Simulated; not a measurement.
The numbers below are computed, except where a source is named.
All-electron atom: Tb3+ in [Kr] 4d10 4f10 5s2 5p4 (not the ground configuration).

Code: a radial shooting solver on a logarithmic mesh with Libxc functionals. Model: Dirac Kohn-Sham, AM05, spin-unpolarised, spherical densities, point nucleus; open shells fill j = l - 1/2 first.

Energy parts (hartree):
total: -11708.4550
kinetic: 12804.4867
electron-nucleus: -28779.1385
Hartree: 4515.3938
exchange-correlation: -249.1970

Orbitals (lengths in bohr, moments of r in powers of bohr; <r^-3> diverges for s and p1/2):
1s1/2: occ. 2; eigenvalue (hartree) -1903.095
2s1/2: occ. 2; eigenvalue (hartree) -316.0743
2p1/2: occ. 2; eigenvalue (hartree) -300.4664
2p3/2: occ. 4; eigenvalue (hartree) -273.0622; <r^-3> 10430
3s1/2: occ. 2; eigenvalue (hartree) -70.71235
3p1/2: occ. 2; eigenvalue (hartree) -63.92264
3p3/2: occ. 4; eigenvalue (hartree) -58.26512; <r^-3> 2228
3d3/2: occ. 4; eigenvalue (hartree) -46.55529; <r^-3> 376.1
3d5/2: occ. 6; eigenvalue (hartree) -45.31931; <r^-3> 333.0
4s1/2: occ. 2; eigenvalue (hartree) -14.66661
4p1/2: occ. 2; eigenvalue (hartree) -12.01049
4p3/2: occ. 4; eigenvalue (hartree) -10.75310; <r^-3> 495.3
4d3/2: occ. 4; eigenvalue (hartree) -6.38046; <r^-3> 70.67
4d5/2: occ. 6; eigenvalue (hartree) -6.15445; <r^-3> 61.56
5s1/2: occ. 2; eigenvalue (hartree) -2.70248
5p1/2: occ. 2; eigenvalue (hartree) -1.98077
5p3/2: occ. 2; eigenvalue (hartree) -1.81286; <r^-3> 65.54
4f5/2: occ. 6; eigenvalue (hartree) -1.02140; <r^-3> 8.158
4f7/2: occ. 4; eigenvalue (hartree) -0.99358; <r^-3> 7.814

The highest occupied level is 4f7/2 at -27.037 eV. The density falls to 0.001 e/bohr^3 at r = 3.27 bohr. Summed over all electrons, <r^2> = 33.95 bohr^2, which gives a Langevin (diamagnetic) susceptibility term of -26.9 x 10^-6 cm^3/mol.

The calculation behind this needed 0.23 s on one thread (processor not recorded).
